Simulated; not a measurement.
Final energies of B2H2 (B=B) in kcal/mol relative to the state "triplet", each level at its own relaxed geometry (unnamed code in def2-TZVP; open shells unrestricted; singlets unrestricted at r2SCANh, unrestricted at CAM-B3LYP). An optimiser finds the nearest stationary point, so a lower structure may exist.

A dagger marks a broken-symmetry M_S = 0 solution, which mixes the singlet with higher spin states; where it is the zero, the whole column rests on it.

The multiplicity alone is fixed; the levels may sit in different spatial states of the open shells.

The structure taken as zero, at CAM-B3LYP/def2-TZVP:

```xyz
4

B     -0.7014    -0.0023    -0.2636
B      0.7015     0.0019     0.2636
H     -1.7986    -0.0052    -0.6759
H      1.7986     0.0055     0.6759
```
Charge 0, spin multiplicity 3.

| state | ends at CAM-B3LYP as | r2SCANh | CAM-B3LYP |
|---|---|---|---|
| triplet | bonds of the start (D∞h) | 0.0 | 0.0 |
| singlet | bonds of the start (D∞h) | 3.1† | 4.5† |

singlet at CAM-B3LYP: With <S²> = 1.00, this M_S = 0 solution mixes singlet and triplet and is not a pure singlet.
